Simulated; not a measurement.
Spin states of [CaF]+ ([F][Ca+]). Each multiplicity (1, 3) was relaxed separately, from its own PBE0/def2-TZVP geometry; that of the singlet:

```xyz
2

Ca    -0.4506    -0.4424    -0.6896
F      0.4506     0.4424     0.6896
```

Charge 1. Energies are electronic, without zero-point terms. Only these multiplicities were tried. The multiplicity alone is fixed; the spatial state is the one that the search reached.

Results with frozen-core CCSD(T)/def2-TZVP (unrestricted):

| state | ΔE (kcal/mol) | <S²> of the reference | point group | bonding | Hessian |
|---|---|---|---|---|---|
| singlet | 0.0 | 0.00 | C∞v | same bonds | minimum |
| triplet | 119.7 | 2.00 | C∞v | unit of Ca + F held by a long Ca···F bond of 3.29 Å (total charge +1) | minimum |

- singlet: Bonds (Å): Ca1–F2 1.905.
- triplet: Shortest distance (Å): Ca1···F2 3.29.

Frozen core orbitals: 6, fewer than the noble-gas cores hold.
triplet: Which piece holds the charge and spin is not read from the run.
